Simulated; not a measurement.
Results of a calculation; reference values are marked as such.
Db14+, 91 electrons, occupied as [Rn] 5f5 (the NIST ground configuration).

Level of theory: scalar-relativistic Kohn-Sham, r2SCAN, spin-unpolarised, spherical densities, finite nucleus; meta-GGA in the generalised Kohn-Sham scheme; Fermi nuclear charge, rms radius 5.96 fm (estimated from 0.836 A^(1/3) + 0.57 fm) (a radial shooting solver on a logarithmic mesh with Libxc functionals).

Energy parts (eV):
| part | energy |
|---|---|
| total | -1071829.57 |
| kinetic | 1349790.29 |
| electron-nucleus | -2767874.31 |
| Hartree | 362309.86 |
| exchange-correlation | -16055.40 |

Orbitals (lengths in bohr, moments of r in powers of bohr; r(max) is where P^2 peaks; r(90%) holds 90 % of the orbital's charge):
orbital	occ.	eigenvalue (eV)	<r^2>	r(max)	<1/r>	r(90%)
1s	2	-162094.0	0.0001756	0.006211	159.7	0.0208
2s	2	-32276.82	0.002574	0.03878	37.75	0.0730
2p	6	-25358.91	0.002516	0.03476	28.72	0.0743
3s	2	-8729.365	0.01659	0.1111	13.68	0.177
3p	6	-6858.583	0.01899	0.1175	11.21	0.192
3d	10	-5558.636	0.01607	0.09695	10.19	0.181
4s	2	-2622.040	0.07448	0.2461	5.995	0.367
4p	6	-2012.548	0.09082	0.2698	5.054	0.407
4d	10	-1514.352	0.09795	0.2723	4.543	0.430
4f	14	-1029.054	0.09040	0.2314	4.197	0.427
5s	2	-850.3883	0.2926	0.4952	2.820	0.719
5p	6	-648.6011	0.3754	0.5560	2.389	0.817
5d	10	-467.1787	0.4733	0.6097	2.067	0.928
6s	2	-333.6213	1.084	0.9602	1.386	1.37
5f	5	-293.7111	0.6487	0.6757	1.709	1.11
6p	6	-267.6409	1.428	1.103	1.176	1.58

The highest occupied level is 6p at -267.64 eV. The density falls to 0.001 e/bohr^3 at r = 2.32 bohr. The electron density at the nucleus is 2.136e+07 e/bohr^3 (large components only). For comparison, the ionisation energy in NIST's Atomic Spectra Database is 307 eV (theoretical). In exact Kohn-Sham theory the highest level is minus the ionisation energy, but local and semilocal functionals leave it too shallow, through self-interaction and a potential that decays too fast; potentials with the right tail come closer.

Beside tabulated values, note that spin-unpolarised runs miss the spin-polarisation part of the exchange energy of open shells, and scalar-relativistic runs lack spin-orbit coupling.

The run behind this took 0.13 s of wall time on one thread (processor not recorded).
